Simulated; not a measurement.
Consider the substitution at a C–O bond: `O=COC(F)(F)F` + `C#CS` → `C#CSC=O` + `OC(F)(F)F`.

Isolated molecules relaxed with PBE0-D4/def2-TZVP; ΔE leaves out vibrations. CBS: MP2 limit from def2 TZ/QZ plus the TZ coupled-cluster correction, frozen cores. This one scheme is used for every species. Functionals use def2-TZVPP. B3LYP here is the variant with VWN-RPA as its local correlation; programs differ in this. HSE06 is defined as in plane-wave codes. Each species was taken in one conformer, which may not be the lowest.

`O=COC(F)(F)F`:

```xyz
8

O    -0.238    1.396   -1.214
C     0.088    0.266   -1.338
O     0.219   -0.651   -0.331
C    -0.043   -0.267    0.964
F     0.159   -1.331    1.719
F     0.769    0.699    1.362
F    -1.294    0.133    1.114
H     0.341   -0.244   -2.276
```

`C#CS`:

Cartesian coordinates in Å:
```
C 0.323 0.535 -1.083
C 0.204 -0.044 -0.035
S 0.174 -0.888 1.417
H 0.416 1.050 -2.009
H -1.118 -0.653 1.710
```

`C#CSC=O`:

Cartesian coordinates in Å:
```
C 1.464 -1.228 -0.812
C 0.663 -0.876 0.014
S -0.434 -0.434 1.194
C -1.132 1.059 0.496
O -0.846 1.558 -0.543
H 2.171 -1.534 -1.547
H -1.888 1.456 1.198
```

`OC(F)(F)F`:

```xyz
6

O    -0.170   -1.073   -0.100
C     0.046    0.215    0.205
F     1.170    0.686   -0.351
F     0.147    0.324    1.516
F    -0.948    1.009   -0.215
H    -0.244   -1.162   -1.056
```

```csv
level,ΔE (kcal/mol),difference from CCSD(T)/CBS
LDA (SPW92),-3.3,-0.8
PBE-D4,-5.0,-2.5
revPBE-D4,-5.4,-2.9
BLYP-D4,-4.7,-2.2
r2SCAN-D4,-3.6,-1.1
B97M-V,-2.8,-0.3
PBE0-D4,-3.1,-0.6
B3LYP-D4,-3.1,-0.6
r2SCANh-D4,-3.0,-0.5
r2SCAN0-D4,-2.2,0.3
HSE06-D4,-3.3,-0.8
BHLYP-D4,-0.9,1.6
CAM-B3LYP-D4,-0.8,1.7
ωB97X-V,-0.3,2.2
ωB97M-V,-1.0,1.5
B2PLYP,-2.7,-0.2
PBE-QIDH,-2.1,0.4
PBE,-4.9,-2.4
revPBE,-5.4,-2.9
r2SCAN,-3.6,-1.1
PBE0,-3.0,-0.5
B3LYP,-2.9,-0.4
r2SCANh,-3.0,-0.5
r2SCAN0,-2.2,0.3
HSE06,-3.1,-0.6
BHLYP,-0.6,1.9
CAM-B3LYP,-0.7,1.8
LC-ωPBE,-0.5,2.0
RPA@PBE/def2-TZVPP,-0.3,2.2
CCSD/def2-SVP,2.3,4.8
CCSD(T)/def2-SVP,1.7,4.2
HF/def2-TZVPP,2.6,5.1
MP2/def2-TZVPP,-3.0,-0.5
SCS-MP2/def2-TZVPP,-1.9,0.6
CCSD(T)/def2-TZVPP,-1.3,1.2
HF/def2-QZVPP,2.6,5.1
MP2/def2-QZVPP,-3.7,-1.2
HF/CBS(def2),2.6,5.1
MP2/CBS(def2),-4.2,-1.7
CCSD/CBS(def2),-1.5,1.0
CCSD(T)/CBS,-2.5,0
```

Largest T1 diagnostic among the species: 0.017.

In def2-TZVPP, CCSD(T) changes the Hartree–Fock value by −4.0 kcal/mol (the triples alone add −1.0 kcal/mol) and MP2 changes it by −5.7 kcal/mol. From PBE to PBE0 (25 % exact exchange), in def2-TZVPP and without D4, ΔE moves by +1.9 kcal/mol.

CCSD(T)/CBS has its own doubt, a few kJ/mol and more with outer-core shells, so smaller differences from it don't rank the levels.

Wall times of runs on species here (5 to 8 atoms): revPBE-D4/def2-TZVPP single point (4 runs), 0.75 to 1.5 s each on 2 to 4 threads; PBE0-D4/def2-TZVPP single point (4 runs), 1.1 to 1.9 s each on 2 to 4 threads; CCSD(T)/def2-SVP single point (4 runs), 0.8 to 3.7 s each on 2 to 4 threads; r2SCANh-D4/def2-TZVPP single point (4 runs), 1.6 to 3.3 s each on 2 to 4 threads; MP2/def2-QZVPP single point (3 runs), 7.5 to 11 s each on 2 to 4 threads; CCSD(T)/def2-QZVPP single point, 2.2 min on 2 threads. The processor was AMD EPYC 9R45 (where recorded). Some hosts were shared with other jobs. The program was a development build.
